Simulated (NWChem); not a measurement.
|  | SMILES | formula | geometry optimised at |
|---|---|---|---|
| A | [SiH3][Zn][SiH3] | ZnSi2H6 | PBE0/def2-SVP |
| B | [Ag][Cl] | AgCl | PBE0/def2-SVP |
| C | [Cl][Rb] | RbCl | PBE0/def2-SVP |
| D | [OH][Mg][Br] | MgHOBr | PBE0/def2-SVP |

### Question
Rank by vertical ionisation energy (ΔSCF), lowest first, as NWChem gives it at CAM-B3LYP/def2-SVP; def2 core potentials past Kr. Flexible species stand in one conformer each, which need not be the lowest.

### Answer
C (8.48 eV), A (8.80 eV), B (9.93 eV), D (10.59 eV)
